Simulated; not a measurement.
The numbers below are computed, except where a source is named.
All-electron atom: the cobalt ion Co2+ in [Ne] 3p6 3d7 4s2 (not the ground configuration). Level of theory: scalar-relativistic Kohn-Sham, PBE, spin-unpolarised, spherical densities, finite nucleus; Fermi nuclear charge, rms radius 3.7875 fm (a radial shooting solver on a logarithmic mesh with Libxc functionals).

Normalised radial functions P(r) = r R(r), r in bohr:

r,3p,4s
0.002136,0.0012,0.0243
0.002781,0.0020,0.0310
0.003621,0.0032,0.0392
0.004753,0.0053,0.0496
0.006189,0.0087,0.0616
0.008123,0.0144,0.0761
0.01058,0.0233,0.0917
0.01377,0.0374,0.1079
0.01808,0.0603,0.1232
0.02354,0.0943,0.1335
0.0309,0.1462,0.1342
0.04024,0.2174,0.1191
0.05239,0.3114,0.0821
0.06877,0.4281,0.0169
0.08955,0.5443,-0.0691
0.1175,0.6307,-0.1634
0.153,0.6276,-0.2267
0.1993,0.4777,-0.2190
0.2616,0.1337,-0.1045
0.3406,-0.3469,0.0949
0.4471,-0.8544,0.3035
0.5822,-1.1712,0.3799
0.758,-1.1839,0.2388
0.995,-0.9116,-0.1070
1.296,-0.5417,-0.4879
1.701,-0.2335,-0.7374
2.214,-0.0726,-0.7363
2.883,-0.0145,-0.5294
3.785,-0.0015,-0.2632
4.928,-0.0001,-0.0882
6.469,0.0000,-0.0165
8.423,0.0000,-0.0017

3p: eigenvalue -101.95 eV, 1 radial node at r = 0.283 bohr, <r> = 0.791 bohr, 90 % of the charge inside 1.21 bohr. 4s: eigenvalue -25.715 eV, 3 radial nodes at r = 0.0728, 0.303, 0.924 bohr, <r> = 2.20 bohr, 90 % of the charge inside 3.23 bohr.

The run behind this took 0.07 s of wall time on one thread (processor not recorded).
